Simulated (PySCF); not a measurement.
Job file and geometry (Å, from PBE0-D3(BJ)/def2-SVP) of an NMR shielding run on Mo(C5H4Me)2I2 (C[c-]12->[Mo+2]3456789([I])([I])(<-[cH]([cH]->3[cH]->41)[cH]->52)<-[cH]1[cH]->6[cH]->7[c-]->8(C)[cH]->91, C12H14I2Mo), PySCF, GIAO B3LYP/pcSseg-1 I:def2-TZVP Mo:def2-TZVP NMR shielding, core potentials past Kr, else non-relativistic, gas phase; density fitting, a coarse starting grid and PySCF grid level 2 are the driver's defaults:

```
$ OMP_NUM_THREADS=2 python probes_run.py task.json out

{"job": {"kind": "nmr", "xc": "B3LYP", "basis": {"default": "pcSseg-1", "I": "def2-TZVP", "Mo": "def2-TZVP"}, "pop": false}, "charge": 0, "multiplicity": 1}
Mo    -0.042074     0.001749     0.003152
C      0.312564     0.053178     2.332941
C      1.552155     0.373686     3.093571
C     -0.741273     0.947526     1.938909
C     -1.789975     0.150305     1.407236
C     -1.390869    -1.226024     1.445177
C     -0.116972    -1.271140     2.031618
H      2.414993    -0.163493     2.672650
H      1.421181     0.055231     4.140969
H      1.772916     1.446693     3.072472
H     -0.750446     2.024669     2.091025
H     -2.753819     0.525750     1.071508
H     -1.966712    -2.084821     1.105474
H      0.469408    -2.169838     2.202576
C      0.229702    -0.050733    -2.339772
C      1.448016    -0.334077    -3.147944
C     -0.779863    -0.974841    -1.901723
C     -1.832704    -0.206712    -1.335275
C     -1.478001     1.181112    -1.394409
C     -0.228993     1.261026    -2.029113
H      2.306618     0.239287    -2.768116
H      1.261352    -0.031850    -4.191786
H      1.709192    -1.397961    -3.127253
H     -0.759468    -2.053007    -2.045016
H     -2.771524    -0.609788    -0.962825
H     -2.067303     2.024828    -1.040282
H      0.324720     2.175509    -2.224223
I      2.034293     1.913218     0.093141
I      2.093346    -1.841654    -0.164133
```

Question: Write the output of this run.

Answer: 
```
coarse grid: 120992 points
cycle   1  E = -1120.2285443600  dE = -8.027e+01  |g| = 6.610e+00  |ddm| = 2.842e+01
cycle   2  E = -1061.9006092677  dE =  5.833e+01  |g| = 1.407e+01  |ddm| = 1.036e+02
cycle   3  E = -1123.7229054226  dE = -6.182e+01  |g| = 4.219e+00  |ddm| = 1.036e+02
cycle   4  E = -1104.4140123959  dE =  1.931e+01  |g| = 8.661e+00  |ddm| = 2.113e+01
cycle   5  E = -1129.1207509318  dE = -2.471e+01  |g| = 1.328e+00  |ddm| = 1.548e+01
cycle   6  E = -1126.7743894528  dE =  2.346e+00  |g| = 3.089e+00  |ddm| = 4.131e+00
cycle   7  E = -1129.4855158411  dE = -2.711e+00  |g| = 5.849e-01  |ddm| = 3.153e+00
cycle   8  E = -1129.5701281752  dE = -8.461e-02  |g| = 2.996e-01  |ddm| = 7.411e-01
cycle   9  E = -1129.5879073547  dE = -1.778e-02  |g| = 1.277e-01  |ddm| = 3.003e-01
cycle  10  E = -1129.5922463403  dE = -4.339e-03  |g| = 6.343e-02  |ddm| = 2.594e-01
cycle  11  E = -1129.5931030199  dE = -8.567e-04  |g| = 1.886e-02  |ddm| = 7.810e-02
cycle  12  E = -1129.5931463138  dE = -4.329e-05  |g| = 1.401e-02  |ddm| = 3.461e-02
cycle  13  E = -1129.5931895599  dE = -4.325e-05  |g| = 3.390e-03  |ddm| = 1.880e-02
cycle  14  E = -1129.5931919757  dE = -2.416e-06  |g| = 1.477e-03  |ddm| = 5.331e-03
final grid: 252200 points
cycle  15  E = -1129.5929996486  dE =  1.328e-06  |g| = 3.914e-03  |ddm| = 1.247e-02
cycle  16  E = -1129.5929533555  dE =  4.629e-05  |g| = 1.489e-02  |ddm| = 1.509e-02
cycle  17  E = -1129.5930019194  dE = -4.856e-05  |g| = 2.387e-03  |ddm| = 1.245e-02
cycle  18  E = -1129.5930032197  dE = -1.300e-06  |g| = 2.419e-04  |ddm| = 2.592e-03
cycle  19  E = -1129.5930032321  dE = -1.241e-08  |g| = 5.608e-05  |ddm| = 3.550e-04
cycle  20  E = -1129.5930032329  dE = -8.113e-10  |g| = 2.856e-05  |ddm| = 1.131e-04
converged SCF energy = -1129.5930032329

GIAO shielding tensors (ppm)
atom      isotropic    diamagn.    paramagn.     s11        s22        s33       span
  0 Mo         nan         nan         nan        nan        nan        nan        nan
  1 C       62.530     264.037    -201.507     15.242     28.861    143.487    128.246
  2 C      159.828     241.693     -81.865    145.732    159.292    174.461     28.730
  3 C       91.197     250.710    -159.513     49.916     84.330    139.343     89.427
  4 C       86.659     253.274    -166.614     43.524     68.818    147.635    104.111
  5 C       92.376     254.714    -162.338     41.770     86.477    148.881    107.111
  6 C       52.032     250.848    -198.816     -9.504     18.200    147.400    156.904
  7 H       28.927      29.497      -0.570     23.295     30.078     33.409     10.114
  8 H       29.253      24.730       4.523     22.986     25.469     39.303     16.317
  9 H       29.135      29.436      -0.301     21.873     30.476     35.055     13.182
 10 H       26.809      34.180      -7.371     22.015     24.755     33.656     11.641
 11 H       27.769      34.598      -6.829     20.555     27.644     35.107     14.552
 12 H       27.295      33.354      -6.058     21.532     25.166     35.187     13.655
 13 H       25.342      34.257      -8.915     18.740     27.790     29.496     10.755
 14 C       62.200     264.025    -201.825     14.611     28.463    143.525    128.914
 15 C      159.830     241.671     -81.841    145.623    159.410    174.456     28.833
 16 C       91.626     250.674    -159.048     50.504     84.846    139.530     89.026
 17 C       86.713     253.221    -166.508     43.505     69.175    147.459    103.954
 18 C       92.545     254.709    -162.165     41.821     87.037    148.775    106.954
 19 C       51.719     251.015    -199.296     -9.683     17.579    147.261    156.944
 20 H       28.937      29.480      -0.543     23.330     30.009     33.473     10.143
 21 H       29.246      24.724       4.522     22.964     25.477     39.297     16.332
 22 H       29.118      29.446      -0.328     21.811     30.535     35.007     13.196
 23 H       26.836      34.174      -7.338     22.028     24.778     33.702     11.673
 24 H       27.785      34.617      -6.832     20.553     27.681     35.122     14.569
 25 H       27.264      33.345      -6.081     21.522     25.116     35.155     13.633
 26 H       25.357      34.278      -8.921     18.806     27.789     29.477     10.671
 27 I          nan         nan         nan        nan        nan        nan        nan
 28 I          nan         nan         nan        nan        nan        nan        nan
```

Question: Turn these shieldings into chemical shifts. Referencing at the same level of theory: 13C (σref 179.24), 1H (σref 31.38) against TMS.

Answer: Averaging equivalent atoms: C 1/14: 116.9; C 3/6/16/19: 107.6; C 4/5/17/18: 89.7; C 2/15: 19.4; H 10/13/23/26: 5.30; H 11/12/24/25: 3.85; H 7/8/9/20/21/22: 2.28 ppm. No reference was computed at this level for Mo, I. 

I, Mo is described by an effective core potential, so it has no shielding of its own here; spin–orbit effects on the atoms bonded to it, which can be large, are absent, and the values of these neighbours are rough. The averaged C atoms aren't alike in the static structure (σ from 52 to 92 ppm); the average presumes fast exchange among these sites.

Size and cost of the density-fitted run: 414 basis functions; peak memory 3.6 GiB.

Timing: the PySCF run behind this (29 atoms in its input) needed 1.7 min of wall time on 2 threads of AMD EPYC 9R45. The host was shared, so the time is rough.
